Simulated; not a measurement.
All-electron atom: Fm+ in [Rn] 5f12 7s1 (the NIST ground configuration). Calculated with a radial shooting solver on a logarithmic mesh with Libxc functionals: Dirac Kohn-Sham, PBE, spin-unpolarised, spherical densities, finite nucleus; open shells fill j = l - 1/2 first; Fermi nuclear charge, rms radius 5.89 fm (estimated from 0.836 A^(1/3) + 0.57 fm).

X-ray form factor f0, the Fourier transform of the density (f0(0) = 99):

| sin(theta)/lambda (1/angstrom) | f0 (electrons) |
|---|---|
| 0.05 | 97.805 |
| 0.1 | 94.653 |
| 0.15 | 90.372 |
| 0.2 | 85.598 |
| 0.25 | 80.715 |
| 0.3 | 75.974 |
| 0.4 | 67.451 |
| 0.5 | 60.418 |
| 0.6 | 54.659 |
| 0.8 | 45.800 |
| 1 | 39.259 |
| 1.25 | 33.015 |
| 1.5 | 27.989 |
| 2 | 20.399 |

Timing: the calculation behind this needed 0.22 s of wall time on one thread (processor not recorded).
